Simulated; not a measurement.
Reactions of C2H3FSe, SMILES `C=C(F)[SeH]`.

Calculated with an electronic-structure code (gas phase, PBE0-D4/def2-TZVP geometries, no zero-point term in ΔE). CCSD(T)/CBS is the MP2 limit (def2-TZVPP, def2-QZVPP) plus CCSD(T) − MP2 in def2-TZVPP, frozen cores. This one scheme is used for every species. DFT in def2-TZVPP. For Ge, Se outer-core shells are correlated without core-valence functions, which leaves a few kJ/mol of doubt a bond. Scalar relativity is left out up to krypton. One conformer a species, not always the lowest.

| reaction | B2PLYP (eV) | CCSD/CBS(def2) (eV) |
| --- | --- | --- |
| `C=C(F)[SeH]` + CH₃NH₂ → `C=C(F)NC` + H₂Se | -0.30 | -0.28 |
| `C=C(F)[SeH]` + `[OH][Zn][SH]` → `[OH][Zn][SeH]` + `C=C(F)S` | -0.16 | -0.18 |
| `C=C(F)[SeH]` + `[OH][GeH2][CH2]Cl` → `Cl[CH2][GeH2][SeH]` + `C=C(O)F` | -0.34 | -0.35 |
| `C=C(F)[SeH]` + CH₄ → `C=C(C)[SeH]` + H–F | -0.36 | -0.52 |
| `C=C(F)[SeH]` → `CC(F)=[Se]` | -0.46 | -0.39 |
| `C=C(F)[SeH]` + GeH₄ → `[GeH3][SeH]` + `C=CF` | -1.03 | -1.08 |
| `C=C(F)[SeH]` → `FCC=[Se]` | 0.09 | 0.09 |
| `C=C(F)[SeH]` + H₂Se → `[SeH][SeH]` + `C=CF` | -0.49 | -0.49 |
| `C=C(F)[SeH]` + `C[SiH2][AlH][OH]` → `[OH][AlH][SiH2][SeH]` + `C=C(C)F` | -0.99 | -1.06 |
| `C=C(F)[SeH]` + SiH₄ → `[SiH3][SeH]` + `C=CF` | -1.04 | -1.12 |

Give the CCSD(T)/CBS values in the same order. (An estimate is asked.)

The calculation gave: -0.26, -0.17, -0.32, -0.53, -0.44, -1.04, 0.07, -0.46, -1.04, -1.09 eV.

Largest T1 diagnostic: 0.016, for `[OH][Zn][SH]`.

Wall times of runs on species here (2 to 11 atoms): PBE0-D4/def2-TZVPP single point (24 runs), 0.15 to 4.4 s each; MP2/def2-QZVPP single point (17 runs), 4.9 to 32 s each; PBE0-D4/def2-TZVP relaxation (24 runs), 0.76 s to 1.9 min each; PBE0-D4/def2-TZVP vibrational analysis (22 runs), 1.2 s to 2.4 min each. They ran on 2 to 4 threads of various AMD EPYC, Arm Neoverse and Intel Xeon processors (where recorded). Some hosts were shared, and the program was a development build.
